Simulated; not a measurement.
The aim was a calculation of F5OSi2, charge +1, singlet, geometry from GFN2-xTB (a state made from the parent by changing its charge) with SVWN5/3-21G.

Here is a job for the program.
Input:
```yaml
crystal:
  periodic: [false, false, false]
  atoms:
    - {symbol: F, position_ang: [2.52606078, -1.37086300, 0.02894850]}
    - {symbol: Si, position_ang: [1.70176442, -0.09884788, -0.25710562]}
    - {symbol: F, position_ang: [2.52661788, 1.08525068, -0.80212720]}
    - {symbol: O, position_ang: [0.18977951, -0.01893190, -0.02059400]}
    - {symbol: Si, position_ang: [-1.49023487, 0.08533980, 0.22694552]}
    - {symbol: F, position_ang: [-1.61934745, 1.12209187, 1.37565605]}
    - {symbol: F, position_ang: [-1.90269883, -1.36080255, 0.61210987]}
    - {symbol: F, position_ang: [-2.02837124, 0.56216390, -1.14936577]}
basis:
  gaussian:
    orbitals: 3-21G.json
hamiltonian:
  xc: {name: SWN5}
total_charge: 1
```
The basis file holds 3-21G in the JSON format of the Basis Set Exchange.

What the program printed (banner, timings and long lists left out):

```
Error: YAML parse error: error: line 16 column 7: hamiltonian.xc: no functional is named "SWN5"; the names, which are not case-sensitive, are SVWN5, SPW92, PBE, PBE0, PBEsol, revPBE, revPBE0, RPBE, rPW86-PBE, HSE06, wPBEh, LC-wPBE, HISS, HF, BLYP, B3LYP, B3LYP5, BHLYP, CAM-B3LYP, r2SCAN, r2SCANh, r2SCAN0, r2SCAN50, B97, wB97, wB97X, wB97X-V, B97M-V, wB97M-V, B2PLYP, B2GP-PLYP, PBE0-DH, PBE-QIDH
  --> <input>:16:7
   |
14 |     orbitals: 3-21G.json
15 | hamiltonian:
16 |   xc: {name: SWN5}
   |       ^ hamiltonian.xc: no functional is named "SWN5"; the names, which are not case-sensitive, are SVWN5, SPW92, PBE, PBE0, PBEsol, revPBE, revPBE0, RPBE, rPW86-PBE, HSE06, wPBEh, LC-wPBE, HISS, HF, BLYP, B3LYP, B3LYP5, BHLYP, CAM-B3LYP, r2SCAN, r2SCANh, r2SCAN0, r2SCAN50, B97, wB97, wB97X, wB97X-V, B97M-V, wB97M-V, B2PLYP, B2GP-PLYP, PBE0-DH, PBE-QIDH
17 | total_charge: 1
   |
```

Task: Find the mistake and give the fix.

Result: The functional is misspelt as SWN5. The program stops before any SCF cycle: `Error: YAML parse error: error: line 16 column 7: hamiltonian.xc: no functional is named "SWN5"; the names, which are not case-sensitive, are SVWN5, SPW92, PBE, PBE0, PBEsol, revPBE, revPBE0, RPBE, rPW86-PBE, HSE06, wPBEh, LC-wPBE, HISS, HF, BLYP, B3LYP, B3LYP`. Mend: type SVWN5.
Input:
```diff
 hamiltonian:
-  xc: {name: SWN5}
+  xc: {name: SVWN5}
 total_charge: 1
```
The mended run converges to -1141.26706 Eh.
